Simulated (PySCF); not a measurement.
A side-by-side comparison of computed properties.

First species: N-methyl-di(2-propynyl)-amine, C7H9N.
SMILES: `C#CCN(C)CC#C`

Second species: C6H14P (charge +1).
Cartesian coordinates in Å at the GFN2-xTB level; atoms count from 1:
```xyz
21
C6H14P angstrom
C      3.0502    0.8258    0.2999
C      2.0042    0.7703   -0.5163
P      0.8497   -0.5934   -0.5137
C     -0.8335   -0.2165    0.1571
C     -1.6540   -1.4991    0.0254
C     -0.6600    0.1928    1.6186
C     -1.4251    0.9165   -0.6803
H      3.2746    0.0430    1.0083
H      3.7280    1.6638    0.2851
H      1.7856    1.5586   -1.2276
H      1.4084   -1.6318    0.1964
H      0.7213   -1.0585   -1.8046
H     -1.2058   -2.3178    0.5874
H     -2.6529   -1.3314    0.4222
H     -1.7569   -1.8016   -1.0159
H     -1.6326    0.4107    2.0539
H     -0.2051   -0.6066    2.2031
H     -0.0458    1.0883    1.7091
H     -0.8440    1.8320   -0.5788
H     -1.4785    0.6440   -1.7342
H     -2.4367    1.1278   -0.3407
```

Levels: PBE0/def2-SVPD for HOMO energy, LUMO energy, HOMO–LUMO gap, static isotropic polarisability and electronic spatial extent ⟨r²⟩ about the centre of nuclear charge; TDDFT PBE0/def2-SVPD for lowest singlet excitation; TDA PBE0/def2-SVPD for lowest triplet excitation (Tamm–Dancoff); GFN2-xTB for rotational constant A and rotational constant C. Geometries: GFN2-xTB. Each species is one conformer at its optimised geometry, gas phase, non-relativistic unless stated; the electronic structure was computed with PySCF and density fitting.

Dipoles, sizes and rotational constants follow the conformer. The torsions of the flexible species, by atom-mapped SMILES:
- `[CH:1]#[C:2][CH2:3][N:4]([CH3:5])[CH2:6][C:7]#[CH:8]`: C2–C3–N4–C5 68°, C3–N4–C6–C7 -62°
- `[CH2:1]=[CH:2][PH2+:3][C:4]([CH3:5])([CH3:6])[CH3:7]`: C1–C2–P3–C4 109°, C2–P3–C4–C5 178°

Values for the first species:

- HOMO energy: -6.68 eV
- LUMO energy: 0.46 eV
- HOMO–LUMO gap: 7.14 eV
- Lowest singlet excitation: 5.85 eV
- Lowest triplet excitation (Tamm–Dancoff): 5.36 eV
- Static isotropic polarisability: 87.4 au
- Electronic spatial extent ⟨r²⟩ about the centre of nuclear charge: 1149 bohr²
- Rotational constant A: 4.660 GHz
- Rotational constant C: 1.056 GHz

Problem. Estimate the same properties for the second species, and the change in each.

Solution. 
```csv
property,first,second,second less first
HOMO energy,-6.68 eV,-13.00 eV,-6.32 eV
LUMO energy,0.46 eV,-5.64 eV,-6.10 eV
HOMO–LUMO gap,7.14 eV,7.36 eV,+0.22 eV
lowest singlet excitation,5.85 eV,6.78 eV,+0.93 eV
lowest triplet excitation (Tamm–Dancoff),5.36 eV,4.23 eV,-1.13 eV
static isotropic polarisability,87.4 au,90.6 au,+3.2 au
electronic spatial extent ⟨r²⟩ about the centre of nuclear charge,1149 bohr²,1097 bohr²,-52 bohr²
rotational constant A,4.660 GHz,3.456 GHz,-1.204 GHz
rotational constant C,1.056 GHz,1.281 GHz,+0.225 GHz
```

On the first: S1 lies 1.29 eV below the HOMO–LUMO gap; its leading configuration is HOMO→LUMO, weight 0.98. The principal polarisabilities are 71.8, 76.8 and 113.7 au; their mean is the isotropic value.

On the second: The vertical singlet–triplet gap S1 − T1 is 2.55 eV (TDDFT singlet less Tamm–Dancoff triplet; S1: HOMO→LUMO, weight 0.78; T1: HOMO→LUMO, weight 0.83). The polarisability is 13.42 Å³ as a volume (1 au = 0.148185 Å³), or 1.42 au for each of the 64 electrons.

Of two timed runs behind this (TDDFT PBE0/def2-SVPD; inputs of 17 to 21 atoms), the shorter took 44 s of wall time and the longer 58 s, on one thread of Arm Neoverse V1. The hosts were shared with other jobs, which can slow a run.
